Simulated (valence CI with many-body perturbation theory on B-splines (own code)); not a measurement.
The numbers below are computed, except where a source is named.
Hyperfine factors and g values of Mt²⁷⁺

Method: relativistic CI+MBPT: four valence electrons over a frozen Dirac-Fock core [Xe] 4f14 5d10, radial functions for each j: 8 s, 8 p, 9 d, 9 f, 6 g, 3 h, 2 i, with the one-electron correlation potential Σ1, the two-electron term Σ2, the three-electron term Σ3, Breit, model QED; selected CI, second order for the rest, scaled by the run's own slope (own B-spline code, finite nucleus).

The last digits are not significant, and no measured levels were compared; by estimate large intervals hold to a few tenths of a per cent, small ones and those within an open d or f shell to about a per cent. Core correlation moves these levels by up to 19000 cm⁻¹, and in measured spectra 5 to 20 % of such shifts remained as error; rates that hang on mixing are uncertain with them. The start configuration was taken from a lighter ion of the sequence.

A/g_I is the dipole constant over the nuclear g factor μ/I (μ in nuclear magnetons, uniformly magnetised nucleus), B/Q the quadrupole constant per barn. Both hold the static response of the core; the bare values leave it out. Large factors of s and p1/2 electrons are usually good to 5 to 10 %; those of open d and f shells near neutrality can be off by tens of per cent, and small factors of p3/2, d and f electrons come from cancelling terms and can be off by a factor of two or in sign, in half-filled shells by more. B is blank for J = 1/2, where it vanishes, and for nearly pure S terms. Energies count from the lowest level. Levels with J = 0 are left out.

Levels are named by their leading jj configuration (3d3/2^4 stands for four electrons in 3d with j = 3/2), which in mixed levels can hold well under half, so a name can repeat and another be missing. Letters in brackets count levels of one name in rising energy.

```
                     Level  E (cm⁻¹)      g  A/g_I (MHz)  A/g_I bare  B/Q (MHz/b)  B/Q bare
          (5f5/2^3 6s) J=4       0.0  0.669      -147000     -140000          984       817
             (5f5/2^4) J=4      8763  0.753         6070        4930        -4060     -3010
          (5f5/2^3 6s) J=5     11622  0.945       137000      131000          722       596
          (5f5/2^3 6s) J=1     27464  0.376      -371000     -354000         -168      -141
             (5f5/2^4) J=2     27768  0.852         5050        4990         3660      2810
      (5f5/2^3 6s) J=2 [a]     32349  1.158       341000      325000          874       629
        (5f5/2^2 6s^2) J=4     39091  0.830         3990        4300         5680      4470
      (5f5/2^3 6s) J=2 [b]     42368  0.546      -226000     -216000         -932      -709
          (5f5/2^3 6s) J=3     49309  1.048       227000      216000          921       714
   (5f5/2^3 5f7/2) J=5 [a]     51233  0.938         3830        3860        -3080     -2350
(5f5/2^2 5f7/2 6s) J=6 [a]     53455  1.070       103000       98700         2440      1660
        (5f5/2^2 6s^2) J=2     53938  0.788         4040        4040        -3100     -2380
(5f5/2^2 5f7/2 6s) J=5 [a]     56465  0.947       -59700      -56000         1330       855
   (5f5/2^3 5f7/2) J=4 [a]     64139  0.974         3400        4070        -4530     -3310
   (5f5/2^3 5f7/2) J=1 [a]     66661  0.232        12900        9280          959       682
(5f5/2^2 5f7/2 6s) J=4 [a]     67583  0.967       -76100      -71400        -2680     -2130
   (5f5/2^3 5f7/2) J=6 [a]     68443  0.984         3280        3780         -400      -441
(5f5/2^2 5f7/2 6s) J=2 [a]     70594  1.357       166000      159000        -3070     -2490
(5f5/2^2 5f7/2 6s) J=3 [a]     71508  1.100        74500       71700        -4640     -3590
   (5f5/2^3 5f7/2) J=3 [a]     72616  1.025         2850        3750        -2600     -1940
(5f5/2^2 5f7/2 6s) J=5 [b]     73054  1.062       108000      103000        -1600     -1230
       (5f5/2^3 5f7/2) J=7     73424  0.998         3070        3770         3030      1970
   (5f5/2^3 5f7/2) J=2 [a]     73885  0.755         6240        5300        -2270     -1570
(5f5/2^2 5f7/2 6s) J=7 [a]     74834  1.105        91100       87600         6390      4490
   (5f5/2^3 5f7/2) J=3 [b]     75516  1.004         3130        3630         3150      2400
       (5f5/2^3 5f7/2) J=8     76600  1.009         2960        3760         6650      4460
   (5f5/2^3 5f7/2) J=2 [b]     80634  1.361        -1360        1700        -1620     -1460
(5f5/2^2 5f7/2 6s) J=1 [a]     81636  1.001      -260000     -246000        -2410     -1790
(5f5/2^2 5f7/2 6s) J=6 [b]     82025  0.932       -81000      -76200         6920      5060
(5f5/2^2 5f7/2 6s) J=4 [b]     82811  1.137       130000      125000        -2240     -1830
(5f5/2^2 5f7/2 6s) J=2 [b]     83492  1.116        33800       33200         -620      -457
(5f5/2^2 5f7/2 6s) J=3 [b]     85664  1.013        23400       22900          500       383
   (5f5/2^3 5f7/2) J=5 [b]     86497  1.052         2530        3380         2130      1310
(5f5/2^2 5f7/2 6s) J=4 [c]     86557  1.121       140000      134000         1170       826
    (5f5/2^2 5f7/2 6s) J=8     88648  1.122        97100       93400        10500      7440
(5f5/2^2 5f7/2 6s) J=3 [c]     91942  1.056       -10500       -9070          391       175
    (5f5/2 5f7/2 6s^2) J=5     93471  1.057         2610        3380         6320      4460
(5f5/2^2 5f7/2 6s) J=2 [c]     95475  1.145        90400       87100         -125      -103
```

Time and hardware: the calculation behind this took 7 min (wall time) on one thread of Intel Xeon at 2.3 GHz. The host was shared with other jobs, which can slow a run.
